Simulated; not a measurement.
Ionisation ladder of thorium, from Th I to Th IX. Each ion is in the ground configuration listed by NIST, and IE = E(next ion) - E(this ion). Calculated with a radial shooting solver on a logarithmic mesh with Libxc functionals: scalar-relativistic Kohn-Sham, LDA (Slater exchange, Perdew-Wang correlation), spin-polarised, spherical densities, finite nucleus; open shells are filled with parallel spins first (spin-orbit coupling, left out, can overturn this in heavy ions); Fermi nuclear charge, rms radius 5.7848 fm.

| species | configuration | E (hartree) | IE, Delta-SCF (eV) | IE, NIST (eV) | kind | error (eV) |
|---|---|---|---|---|---|---|
| Th I | [Rn] 6d2 7s2 | -26420.1797 | 6.617 | 6.307 | exp. | +0.310 |
| Th II | [Rn] 6d1 7s2 | -26419.9366 | 12.009 | 12.1 | exp. | -0.091 |
| Th III | [Rn] 5f1 6d1 | -26419.4952 | 17.988 | 18.32 | semi-emp. | -0.332 |
| Th IV | [Rn] 5f1 | -26418.8342 | 29.676 | 28.65 | exp. | +1.028 |
| Th V | [Rn] | -26417.7436 | 61.084 | 58 | theory | +3.084 |
| Th VI | [Hg] 6p5 | -26415.4988 | 72.963 | 69 | theory | +3.863 |
| Th VII | [Hg] 6p4 | -26412.8175 | 85.062 | 82 | theory | +3.062 |
| Th VIII | [Hg] 6p3 | -26409.6915 | 100.38 | 95 | theory | +5.4 |
| Th IX | [Hg] 6p2 | -26406.0028 | 113.46 | 118 | theory | -4.5 |

Reference values: NIST Atomic Spectra Database (exp. = measured, semi-emp. = semi-empirical, theory = theoretical value adopted there). Errors are taken from the NIST values before rounding. The ionisation energy per charge of the ion left behind rises most, in proportion, at Th V ([Rn]), from 7.419 to 12.217 eV. Against the entries that are not theoretical the mean signed error is +1.5 % and the largest +4.9 %. Open shells are spherical and high-spin; term and fine-structure splittings are not resolved. Spin-orbit splitting is averaged out at the scalar-relativistic level.

Timing: 10 timed runs behind this took 0.29 to 3.7 s of wall time each (median 0.3 s), on one thread (processor not recorded).
